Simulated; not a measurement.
All-electron atom: Bk2+ in [Rn] 5f6.5 7s1 7p1.5 (fractional occupations, a model configuration).

Calculated with a radial shooting solver on a logarithmic mesh with Libxc functionals: scalar-relativistic Kohn-Sham, PBE, spin-unpolarised, spherical densities, point nucleus.

Energy parts (eV):
total: -872824.07
kinetic: 1054351.03
electron-nucleus: -2232112.48
Hartree: 319052.42
exchange-correlation: -14115.04

Orbitals (lengths in bohr, moments of r in powers of bohr; r(max) is where P^2 peaks; r(90%) holds 90 % of the orbital's charge):
| orbital | occ. | eigenvalue (eV) | r(max) | <r^2> | r(90%) |
|---|---|---|---|---|---|
| 1s | 2 | -132406.2 | 0.007334 | 0.0002237 | 0.0234 |
| 2s | 2 | -25298.10 | 0.04435 | 0.003321 | 0.0826 |
| 2p | 6 | -20573.65 | 0.03857 | 0.003069 | 0.0819 |
| 3s | 2 | -6520.415 | 0.1260 | 0.02130 | 0.200 |
| 3p | 6 | -5226.682 | 0.1303 | 0.02340 | 0.212 |
| 3d | 10 | -4203.058 | 0.1068 | 0.01958 | 0.200 |
| 4s | 2 | -1737.464 | 0.2799 | 0.09719 | 0.419 |
| 4p | 6 | -1316.254 | 0.3021 | 0.1153 | 0.460 |
| 4d | 10 | -926.7031 | 0.3047 | 0.1250 | 0.487 |
| 4f | 14 | -525.3882 | 0.2619 | 0.1202 | 0.495 |
| 5s | 2 | -420.7191 | 0.5735 | 0.4023 | 0.845 |
| 5p | 6 | -287.0450 | 0.6403 | 0.5158 | 0.962 |
| 5d | 10 | -155.4633 | 0.7157 | 0.6968 | 1.14 |
| 5f | 6.5 | -34.8048 | 0.8769 | 1.443 | 1.72 |
| 6s | 2 | -84.4100 | 1.194 | 1.850 | 1.82 |
| 6p | 6 | -50.9046 | 1.422 | 2.766 | 2.25 |
| 7s | 1 | -20.6621 | 2.746 | 9.995 | 4.24 |
| 7p | 1.5 | -13.8406 | 3.489 | 15.93 | 5.35 |

The highest occupied level is 7p at -13.841 eV. The density falls to 0.001 e/bohr^3 at r = 4.97 bohr. Summed over all electrons, <r^2> = 78.65 bohr^2, which gives a Langevin (diamagnetic) susceptibility term of -62.3 x 10^-6 cm^3/mol.

Cost: the calculation behind this took 0.21 s (wall time) on one thread (processor not recorded).
